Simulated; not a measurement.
The same molecule with X = O, S, Se. PBE0-D4/def2-TZVP geometries, multiplicity 1.

Scalar relativity is left out up to krypton.

```csv
X,molecule,mean X–C bond length / Å,LUMO energy (B3LYP/def2-TZVPP) / eV,HOMO–LUMO gap (B3LYP/def2-TZVPP) / eV,size of the dipole moment (B3LYP/def2-TZVPP) / D
O,`C#COC`,1.362,0.85,7.66,1.97
S,`C#CSC`,1.740,-0.43,5.87,1.58
```

(1) Give the row for X = Se, `C#C[Se]C`. (Best estimate.)

## Answers

(1) Computed: 
```csv
X,molecule,mean X–C bond length / Å,LUMO energy (B3LYP/def2-TZVPP) / eV,HOMO–LUMO gap (B3LYP/def2-TZVPP) / eV,size of the dipole moment (B3LYP/def2-TZVPP) / D
Se,`C#C[Se]C`,1.884,-0.61,5.54,1.50
```

From O to Se the mean X–C bond length rises at each step, by 0.522 Å in all; the LUMO energy (B3LYP/def2-TZVPP) falls at each step, by 1.46 eV in all; the HOMO–LUMO gap (B3LYP/def2-TZVPP) falls at each step, by 2.12 eV in all. Bonds lengthen as the atom grows down the group. Dipoles are sizes alone, and their direction can turn along the series.

B3LYP here is the variant with VWN-RPA as its local correlation; programs differ in this.

Spin–orbit coupling is left out; it splits and shifts lone-pair levels of the heavy atoms by tenths of an eV.

Positive LUMOs are unbound, so they and the gaps depend on the basis.

Wall-clock times of runs on species here (8 atoms): PBE0-D4/def2-TZVPP single point (3 runs), 2.4 to 3.8 s each; PBE0-D4/def2-TZVP relaxation (3 runs), 19 to 30 s each; PBE0-D4/def2-TZVP vibrational analysis (2 runs), 93 s to 2.3 min each. They ran on 2 threads of Arm Neoverse V1 (where recorded). Some hosts were shared with other jobs. The program was a development build.
